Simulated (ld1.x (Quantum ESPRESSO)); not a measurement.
# U (Z = 92): ultrasoft pseudisation with LDA (PZ), scalar-relativistic reference atom.

The input file (ld1.x (Quantum ESPRESSO) 7.5):

```
&input
   title='U', zed=92., rel=1, dft='PZ', iswitch=3,
   config='[Rn] 5f3 6d1 7s0 7p0',
   nld=4, rlderiv=3.90, eminld=-7.0, emaxld=5.0, deld=0.02
 /
 &inputp
   pseudotype=3, tm=.true., lloc=-1, rcloc=1.45,
   nlcc=.true., rcore=0.85,
   file_pseudopw='U.UPF', file_wfcaegen='ae.wfc', file_wfcncgen='nc.wfc', file_beta='beta', file_chi='chi', file_wfcusgen='us.wfc'
 /
8
6S  1  0   2.00   0.00  1.85  2.10  0.0
7S  2  0   0.00   0.00  1.85  2.10  0.0
6P  2  1   6.00   0.00  2.45  2.85  0.0
7P  3  1   0.00   0.00  2.45  2.85  0.0
6D  3  2   1.00   0.00  2.60  3.60  0.0
6D  3  2   0.00   1.70  2.60  3.60  0.0
5F  4  3   3.00   0.00  1.05  1.30  0.0
5F  4  3   0.00  -0.70  1.05  1.30  0.0
 &test
   configts(1)='5f3 6s2 6p6 6d1 7s0 7p0'
 /
```

Command:

```bash
ld1.x < U.in > U.out
```

The program printed (shortened: banner, matrices, multipoles, cross overlaps and the repeated all-electron block are left out):

```
Program LD1 v.7.5
     --------------------------- All-electron run ----------------------------

     U
     scalar relativistic calculation

     atomic number is 92.00
     dft =PZ   lsd =0 sic =0 latt =0  beta=0.20 tr2=1.0E-14
     Exchange-correlation= PZ
                           (   1   1   0   0   0   0   0)
     mesh =1291 r(mesh) =  99.80432 a.u. xmin = -7.00 dx = 0.01250
     1 Ry =  13.60569312 eV, c = 137.03599908

     n l     nl                  e(Ry)          e(Ha)          e(eV)
     1 0     1S 1( 2.00)     -8528.6282     -4264.3141   -116037.8982
     2 0     2S 1( 2.00)     -1595.5146      -797.7573    -21708.0817
     2 1     2P 1( 6.00)     -1325.3077      -662.6538    -18031.7298
     3 0     3S 1( 2.00)      -403.5366      -201.7683     -5490.3951
     3 1     3P 1( 6.00)      -328.5798      -164.2899     -4470.5561
     4 0     4S 1( 2.00)      -103.4921       -51.7461     -1408.0820
     4 1     4P 1( 6.00)       -79.0168       -39.5084     -1075.0783
     3 2     3D 1(10.00)      -263.6875      -131.8438     -3587.6516
     5 0     5S 1( 2.00)       -23.7810       -11.8905      -323.5569
     5 1     5P 1( 6.00)       -16.1946        -8.0973      -220.3388
     4 2     4D 1(10.00)       -54.4497       -27.2249      -740.8259
     6 0     6S 1( 2.00)        -4.5041        -2.2520       -61.2812
     5 2     5D 1(10.00)        -8.2448        -4.1224      -112.1756
     4 3     4F 1(14.00)       -28.3901       -14.1950      -386.2666
     6 1     6P 1( 6.00)        -2.6817        -1.3408       -36.4861
     5 3     5F 1( 3.00)        -1.2183        -0.6091       -16.5755
     6 2     6D 1( 1.00)        -1.0593        -0.5296       -14.4121
     7 0     7S 1( 0.00)        -1.1145        -0.5573       -15.1642
     7 1     7P 1( 0.00)        -0.7472        -0.3736       -10.1661

     final scf error:  1.1E-15 reached in  20 iterations

     Etot =  -55928.804881 Ry,  -27964.402440 Ha, -760950.155941 eV

     Ekin =   65846.915220 Ry,   32923.457610 Ha,  895892.921577 eV
     Encl = -141593.888956 Ry,  -70796.944478 Ha,-1926483.001232 eV
     Eh   =   20733.554712 Ry,   10366.777356 Ha,  282094.382754 eV
     Exc  =    -915.385856 Ry,    -457.692928 Ha,  -12454.459040 eV

     normalization and overlap integrals

     s(1S/1S) =  1.000000  <r> =   0.0136  <r2> =    0.0003  r(max) =   0.0082
     s(2S/2S) =  1.000000  <r> =   0.0573  <r2> =    0.0039  r(max) =   0.0481
     s(2P/2P) =  1.000000  <r> =   0.0534  <r2> =    0.0035  r(max) =   0.0414
     s(3S/3S) =  1.000000  <r> =   0.1479  <r2> =    0.0250  r(max) =   0.1375
     s(3P/3P) =  1.000000  <r> =   0.1522  <r2> =    0.0269  r(max) =   0.1392
     s(4S/4S) =  1.000000  <r> =   0.3203  <r2> =    0.1157  r(max) =   0.3060
     s(4P/4P) =  1.000000  <r> =   0.3452  <r2> =    0.1353  r(max) =   0.3257
     s(3D/3D) =  1.000000  <r> =   0.1384  <r2> =    0.0224  r(max) =   0.1140
     s(5S/5S) =  1.000000  <r> =   0.6664  <r2> =    0.4964  r(max) =   0.6317
     s(5P/5P) =  1.000000  <r> =   0.7511  <r2> =    0.6332  r(max) =   0.7070
     s(4D/4D) =  1.000000  <r> =   0.3582  <r2> =    0.1476  r(max) =   0.3298
     s(6S/6S) =  1.000000  <r> =   1.4679  <r2> =    2.4059  r(max) =   1.3542
     s(5D/5D) =  1.000000  <r> =   0.8835  <r2> =    0.8865  r(max) =   0.8011
     s(4F/4F) =  1.000000  <r> =   0.3547  <r2> =    0.1473  r(max) =   0.2839
     s(6P/6P) =  1.000000  <r> =   1.8065  <r2> =    3.6653  r(max) =   1.6132
     s(5F/5F) =  1.000000  <r> =   1.4510  <r2> =    2.5944  r(max) =   1.0679
     s(6D/6D) =  1.000000  <r> =   2.7406  <r2> =    8.5740  r(max) =   2.2892
     s(7S/7S) =  1.000000  <r> =   3.4824  <r2> =   13.4821  r(max) =   3.1684
     s(7P/7P) =  1.000000  <r> =   4.4235  <r2> =   21.7898  r(max) =   4.0682

     ------------------------ End of All-electron run ------------------------

     --------------------- Generating US pseudopotential ---------------------

      Generating local potential from pseudized AE potential:
      Matching radius rcloc =   1.4500

      Local pseudo, rcloc= 1.460 Estimated cut-off energy=    11.45 Ry

      Computing core charge for nlcc:

       r > 0.85 : true rho core
       r < 0.85 : rho core = a sin(br)/r    a=  50.79  b=   2.88

      Integrated core pseudo-charge :  23.05

      Wfc   6S  rcut= 1.828  Using Troullier-Martins method
      Wfc-us  6S rcutus= 2.124  Estimated cut-off energy=    12.04 Ry

      Wfc   7S  rcut= 1.828  Using Troullier-Martins method
      Wfc-us  7S rcutus= 2.124  Estimated cut-off energy=    23.53 Ry

      Wfc   6P  rcut= 2.468  Using Troullier-Martins method
      Wfc-us  6P rcutus= 2.867  Estimated cut-off energy=    10.53 Ry

      Wfc   7P  rcut= 2.468  Using Troullier-Martins method
      Wfc-us  7P rcutus= 2.867  Estimated cut-off energy=    19.63 Ry

      Wfc   6D  rcut= 2.594  Using Troullier-Martins method
      Wfc-us  6D rcutus= 3.590  Estimated cut-off energy=     9.18 Ry

      Wfc   6D  rcut= 2.594  Using Troullier-Martins method
      Wfc-us  6D rcutus= 3.590  Estimated cut-off energy=     9.64 Ry

      Wfc   5F  rcut= 1.055  Using Troullier-Martins method
      Wfc-us  5F rcutus= 1.288  Estimated cut-off energy=    93.18 Ry

      Wfc   5F  rcut= 1.055  Using Troullier-Martins method
      Wfc-us  5F rcutus= 1.288  Estimated cut-off energy=    94.57 Ry

     ------------------- End of pseudopotential generation -------------------

     Computing logarithmic derivative in   3.89417

       Warning: n=3, l=1 expected 1 nodes, found 3
       Setting wfc to zero for this iteration
       (This warning will only be printed once per wavefunction)

       Zero norm: self consistency problem; state:  6 (l=  1, j=0.0)
     Computing logarithmic derivative in   3.89417
     Computing the partial wave expansion
     R is outside the sphere for l=    0 j= 0.00
     R is outside the sphere for l=    0 j= 0.00
     R is outside the sphere for l=    1 j= 0.00
     R is outside the sphere for l=    1 j= 0.00
     R is outside the sphere for l=    2 j= 0.00
     R is outside the sphere for l=    2 j= 0.00
     R is outside the sphere for l=    3 j= 0.00
     R is outside the sphere for l=    3 j= 0.00

     ---------------------- Testing the pseudopotential ----------------------

     U
     scalar relativistic calculation

     atomic number is 92.00   valence charge is 14.00
     dft =PZ   lsd =0 sic =0 latt =0  beta=0.20 tr2=1.0E-14
     mesh =1291 r(mesh) =  99.80432 xmin = -7.00 dx = 0.01250

     n l     nl             e AE (Ry)        e PS (Ry)    De AE-PS (Ry)
     4 3     5F   1( 3.00)       -1.21828       -1.21842        0.00015
     1 0     6S   1( 2.00)       -4.50409       -4.50423        0.00014
     2 1     6P   1( 6.00)       -2.68168       -2.68176        0.00008
     3 2     6D   1( 1.00)       -1.05927       -1.05927        0.00000
     2 0     7S   1( 0.00)       -1.11455       -0.98809       -0.12645  !
     3 1     7P   1( 0.00)       -0.74719       -0.74719        0.00000

     eps = 1.3E-16  iter =  4

     Etot =  -55928.804881 Ry,  -27964.402440 Ha, -760950.155941 eV
     Etotps =  -160.153181 Ry,     -80.076591 Ha,   -2178.995034 eV

     Ekin =      46.561740 Ry,      23.280870 Ha,     633.504742 eV
     Encl =    -223.566263 Ry,    -111.783132 Ha,   -3041.773968 eV
     Ehrt =      74.846797 Ry,      37.423398 Ha,    1018.342549 eV
     Ecxc =     -74.122320 Ry,     -37.061160 Ha,   -1008.485540 eV
     (Ecc =     -57.696417 Ry,     -28.848209 Ha,    -784.999749 eV)
     Epseu=      16.126865 Ry,       8.063433 Ha,     219.417183 eV

     ---------------------- End of pseudopotential test ----------------------
```

An occupied level of the Bessel-basis test differs from the generator's by 1.20 Ry, so cutoffs and ghosts were not judged. Its overlap operator is not positive definite in a basis up to 400 Ry (lowest eigenvalue p -0.44), so the file is unfit for use: the generalised eigenproblem breaks down once the basis is large enough, and its test numbers describe a broken file.

Generation and configuration tests took about 1.4 s on one core of a shared server CPU.

Transferability test of the new file with ld1.x, input:

```
&input
   title='U', zed=92., rel=1, dft='PZ', iswitch=2,
   config='[Rn] 5f3 6d1 7s0 7p0'
 /
 &test
   file_pseudo='U.UPF', nconf=10,
   configts(1)='5f3 6s2 6p6 6d1 7s0 7p0',
   configts(2)='5f3 6s2 6p6 6d1 7s2 7p0',
   configts(3)='5f3 6s2 6p6 6d1 7s1 7p0',
   configts(4)='5f3 6s2 6p6 6d0 7s0 7p0',
   configts(5)='5f3 6s2 6p6 6d1 7s0 7p1',
   configts(6)='5f3 6s2 6p6 6d1 7s1 7p1',
   configts(7)='5f3 6s2 6p6 6d0 7s2 7p1',
   configts(8)='5f4 6s2 6p6 6d0 7s1 7p0',
   configts(9)='5f3 6s2 6p6 6d1 7s0 7p0', lsdts(9)=1,
   configts(10)='5f3 6s2 6p6 6d1 7s2 7p0', lsdts(10)=1
 /
```

```bash
ld1.x < U.test.in > U.test.out
```

Pseudopotential blocks of its output, shortened (energy terms left out; the distinct warnings before each block abridged to one line each):

```
     Warning: n=3, l=1 expected 1 nodes, found 3
     ---------------------- Testing the pseudopotential ----------------------

     n l     nl             e AE (Ry)        e PS (Ry)    De AE-PS (Ry)
     4 3     5F   1( 3.00)       -1.21828       -1.21842        0.00015
     1 0     6S   1( 2.00)       -4.50409       -4.50423        0.00014
     2 1     6P   1( 6.00)       -2.68168       -2.68176        0.00008
     3 2     6D   1( 1.00)       -1.05927       -1.05927        0.00000
     2 0     7S   1( 0.00)       -1.11455       -0.98809       -0.12645  !
     3 1     7P   1( 0.00)       -0.74719       -0.74719        0.00000

     eps = 1.3E-16  iter =  4

     Etot =  -55928.804880 Ry,  -27964.402440 Ha, -760950.155939 eV
     Etotps =  -160.153181 Ry,     -80.076591 Ha,   -2178.995034 eV

     ---------------------- End of pseudopotential test ----------------------
```

The test run then stopped with an error in chargeps: “negative rho”.
